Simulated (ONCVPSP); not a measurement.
**Xe: ONCV pseudisation with PBE, scalar-relativistic reference atom.**

```
Element                 : xenon (Xe)
Generator               : ONCVPSP 4.0.1
Type                    : optimised norm-conserving Vanderbilt (ONCV)
Functional              : PBE
Relativity              : scalar-relativistic
Frozen core             : [Kr]
Valence charge          : 18
Reference configuration : 4d10 5s2 5p6
Partial waves           : 5s: rc 1.25 bohr, ncon 4, nbas 6, qcut 4 1/bohr, 3 projectors, debl 2.8 Ha; 5p: rc 1.70 bohr, ncon 3, nbas 8, qcut 5.5 1/bohr, 2 projectors, debl 1.1 Ha; 4d: rc 0.90 bohr, ncon 4, nbas 9, qcut 9.4 1/bohr, 3 projectors, debl 3.3 Ha
Local potential         : polynomial inside 0.65 bohr (lpopt 5, dvloc0 0 Ha)
Core correction         : Teter function, fcfact 4.25, rcfact 1.2
```

All-electron outer shells of the reference configuration (PBE, scalar-relativistic, ld1.x):

```tsv
shell	level (eV)	outermost node (bohr)	outermost maximum (bohr)
4s	-197.46	0.36	0.66
4p	-141.27	0.36	0.69
4d	-59.38	0.34	0.75
5s	-19.74	0.85	1.63
5p	-8.23	0.92	1.91
```

Question: Does this generation succeed?

Answer: No. ONCVPSP 4.0.1 stopped with "optimize: ERROR ps0norm > uunorm, code will stop": the continuity conditions at rc already need more norm inside rc than the all-electron wave has, so norm conservation cannot be met. It happened in the s channel.

The ONCVPSP run behind this lasted 0.25 s of wall time on one thread (processor not recorded).
